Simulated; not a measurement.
Cu(IH)(NCS) (C4H4CuN3S). The state is a singlet with charge 0. Geometry PBE-D4/def2-SVP, basis def2-TZVP.

```
run  HOMO (eV)  LUMO (eV)
  A      -5.07      -1.51
  B      -5.48      -1.09
  C      -4.69      -1.84
  D      -7.97       1.12
  E      -4.48      -1.99
```

LC-ωPBE has ω = 0.4 bohr⁻¹.

Q: The runs used LC-ωPBE, PBE, PBE0, r2SCAN, r2SCANh. Estimate which is which.

A: A r2SCANh (10 % exact exchange); B PBE0 (25 % exact exchange); C r2SCAN (0 % exact exchange); D LC-ωPBE (range-separated); E PBE (0 % exact exchange). Exact exchange lowers occupied and raises empty levels; among semilocal functionals meta-GGAs tend to open the gap a little, and such runs are hard to tell apart. The gap grows from 2.49 eV (PBE) to 9.08 eV (LC-ωPBE).

Cost: 5 timed runs behind this (inputs of 13 atoms) took 2.2 to 4.4 s of wall time each (median 2.9 s), on 4 threads of AMD EPYC 9B45. The hosts were shared, so the times are rough. The program was a development build.
